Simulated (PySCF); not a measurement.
**Steps of a relaxation of [Dy(CO)]3+**

[Dy(CO)]3+ (singlet in the valence; each metal's 4f electrons, 9 of them, lie in its core potential, out of spins and levels). PySCF 2.14.0, RKS PBE0, Dy lcecp-1-SVP with ECP55, C def2-SVP, O def2-SVP; non-relativistic Hamiltonian with scalar-relativistic core potentials where named; density fitting; no spin-orbit coupling. Origin of the start: template. Columns: position (Å) and force (eV/Å). Energies are counted from the last step; some of the 7 steps are shown. Forces carry noise of the integration grid, about 0.01 to 0.03 eV/Å.

Run from Python with OMP_NUM_THREADS=2. Where DIIS fails, smearing, a level shift and second-order steps follow.
It took 8.4 s on 2 threads of Arm Neoverse V1, with other jobs on the host, from the converged density of the start.

```xyz
3
step 0  E = 0.252 eV
Dy    0.0000    0.0000   -0.4404     0.00    0.00   -1.76
C     0.0000    0.0000    1.9217     0.00    0.00    6.67
O     0.0000    0.0000    3.0717     0.00    0.00   -4.91
```

```xyz
3
step 2  E = 0.065 eV
Dy    0.0000    0.0000   -0.4700     0.00    0.00   -1.06
C     0.0000    0.0000    1.9546     0.00    0.00    1.48
O     0.0000    0.0000    3.0684     0.00    0.00   -0.41
```

```xyz
3
step 4  E = 0.003 eV
Dy    0.0000    0.0000   -0.5370     0.00    0.00   -0.20
C     0.0000    0.0000    1.9897     0.00    0.00    0.17
O     0.0000    0.0000    3.1004     0.00    0.00    0.03
```

Q: Where does the relaxation end?

A: It converges at step 6 in C∞v:
```xyz
3
step 6  E = 0
Dy    0.0000    0.0000   -0.5566
C     0.0000    0.0000    1.9993
O     0.0000    0.0000    3.1103
```

Q: How did the contacts change?

A: 
```json
{"contact": "Dy1–C2 (CO)", "start (Å)": "2.362", "end (Å)": "2.556"}
```


An lcecp potential fixes the number of 4f electrons, so in runs with it no electron can move into or out of that shell.
